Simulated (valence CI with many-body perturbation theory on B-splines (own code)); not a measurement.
Results of a calculation; reference values are marked as such.
# From CI to CI+MBPT in Ds47+

Method: configuration interaction combined with many-body perturbation theory (CI+MBPT): three valence electrons over a frozen Dirac-Fock core [Kr] 4d10 4f14, a basis of 11 s, 11 p, 9 d, 7 f, 5 g, 2 h, 1 i functions for each j, with the one-electron correlation potential Σ1 (screened to all orders), the two-electron term Σ2, the three-electron term Σ3, Breit, model QED; selected single and double excitations, second order for the rest (own B-spline code, finite nucleus).

No measured spectrum was set against this ion. As an estimate, large intervals hold to a few tenths of a per cent, small ones and those within an open d or f shell to about a per cent. The list stops below the first excitations out of the core. The start configuration was taken from a lighter ion of the sequence.

Each rung adds one term. CI alone is the Dirac-Coulomb CI over the frozen core; QED comes last and gives the full result, which names the levels. Energies are above (5s^2 5p1/2) J=1/2 on the same rung, in eV.

Levels are named by their leading jj configuration (3d3/2^4 stands for four electrons in 3d with j = 3/2), which in mixed levels can hold well under half, so a name can repeat and another be missing. Letters in brackets count levels of one name in rising energy.

```json
{"Level": "(5s 5p1/2^2) J=1/2", "CI alone": "108.60", "+ Σ1": "108.49", "+ Σ2": "108.58", "+ Σ3": "108.58", "+ Breit": "110.11", "Full": "108.45"}
{"Level": "(5s^2 5p3/2) J=3/2", "CI alone": "243.61", "+ Σ1": "244.73", "+ Σ2": "245.16", "+ Σ3": "245.17", "+ Breit": "242.56", "Full": "242.57"}
{"Level": "(5s 5p1/2 5p3/2) J=3/2 [a]", "CI alone": "339.20", "+ Σ1": "340.20", "+ Σ2": "341.61", "+ Σ3": "341.64", "+ Breit": "340.54", "Full": "338.90"}
{"Level": "(5s 5p1/2 5p3/2) J=5/2", "CI alone": "347.36", "+ Σ1": "348.37", "+ Σ2": "349.25", "+ Σ3": "349.27", "+ Breit": "348.13", "Full": "346.49"}
{"Level": "(5s 5p1/2 5p3/2) J=3/2 [b]", "CI alone": "357.27", "+ Σ1": "358.28", "+ Σ2": "358.29", "+ Σ3": "358.29", "+ Breit": "357.15", "Full": "355.53"}
{"Level": "(5s 5p1/2 5p3/2) J=1/2", "CI alone": "358.33", "+ Σ1": "359.34", "+ Σ2": "358.89", "+ Σ3": "358.90", "+ Breit": "357.80", "Full": "356.16"}
```

Task: How does the ionisation energy move along the ladder, and which term matters most?

Result: CI alone 2183.3, + Σ1 2186.9, + Σ2 2187.6, + Σ3 2187.6, + Breit 2183.1, + QED 2182.8 eV. The largest step is Breit, -4.4 eV.

Cost: the calculation behind this took 56 s of wall time on one thread of Intel Xeon 6975P-C (Granite Rapids). The host was shared with other jobs.
